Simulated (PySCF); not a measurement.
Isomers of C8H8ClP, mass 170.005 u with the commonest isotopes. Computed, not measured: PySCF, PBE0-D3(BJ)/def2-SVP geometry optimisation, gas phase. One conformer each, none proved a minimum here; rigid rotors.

**Question.** Order these by rotational constant A, smallest first.
A. `[Cl:1][c:2]1[p:3][cH:4][cH:5][cH:6][c:7]1[CH:8]1[CH2:9][CH2:10]1` with C6–C7–C8–C9 -100°
B. `[Cl:1][c:2]1[cH:3][c:4]([CH:5]2[CH2:6][CH2:7]2)[cH:8][cH:9][p:10]1` with C3–C4–C5–C6 -36°
C. `[Cl:1][c:2]1[cH:3][cH:4][c:5]([CH:6]2[CH2:7][CH2:8]2)[p:9][cH:10]1` with C4–C5–C6–C7 143°

**Answer.** A (1409 MHz), B (1518 MHz), C (3124 MHz).

**Question.** Order these by rotational constant C, largest first.
A. `[Cl:1][c:2]1[p:3][cH:4][cH:5][cH:6][c:7]1[CH:8]1[CH2:9][CH2:10]1` with C6–C7–C8–C9 -100°
B. `[Cl:1][c:2]1[cH:3][c:4]([CH:5]2[CH2:6][CH2:7]2)[cH:8][cH:9][p:10]1` with C3–C4–C5–C6 -36°
C. `[Cl:1][c:2]1[cH:3][cH:4][c:5]([CH:6]2[CH2:7][CH2:8]2)[p:9][cH:10]1` with C4–C5–C6–C7 143°

**Answer.** A (571.0 MHz), B (491.7 MHz), C (444.2 MHz).

**Question.** Order these by radius of gyration √(Σ m r²/M), largest first.
A. `[Cl:1][c:2]1[cH:3][c:4]([CH:5]2[CH2:6][CH2:7]2)[cH:8][cH:9][p:10]1` with C3–C4–C5–C6 -36°
B. `[Cl:1][c:2]1[cH:3][cH:4][c:5]([CH:6]2[CH2:7][CH2:8]2)[p:9][cH:10]1` with C4–C5–C6–C7 143°
C. `[Cl:1][c:2]1[p:3][cH:4][cH:5][cH:6][c:7]1[CH:8]1[CH2:9][CH2:10]1` with C6–C7–C8–C9 -100°

**Answer.** B (2.609 Å), A (2.482 Å), C (2.305 Å).

```json
{"SMILES": "Clc1pcccc1C1CC1", "point group": "C1", "Ia (u·Å²)": "358.62", "Ib (u·Å²)": "562.44", "Ic (u·Å²)": "885.02", "κ": "-0.22", "μa (D)": "1.05", "μb (D)": "2.29", "μc (D)": "0.11"}
{"SMILES": "Clc1cc(C2CC2)ccp1", "point group": "Cs", "Ia (u·Å²)": "332.82", "Ib (u·Å²)": "734.69", "Ic (u·Å²)": "1027.89", "κ": "-0.62", "μa (D)": "3.28", "μb (D)": "0.69", "μc (D)": "0.00"}
{"SMILES": "Clc1ccc(C2CC2)pc1", "point group": "–", "Ia (u·Å²)": "161.78", "Ib (u·Å²)": "1015.52", "Ic (u·Å²)": "1137.78", "κ": "-0.96", "μa (D)": "1.55", "μb (D)": "1.43", "μc (D)": "0.00"}
```

Run times: 3 timed runs behind this (PBE0-D3(BJ)/def2-SVP geometry optimisation; inputs of 18 atoms) needed 2.2 to 3.1 min of wall time each, on one thread of Arm Neoverse V2 or Intel Xeon Platinum 8488C. The hosts were shared with other jobs.
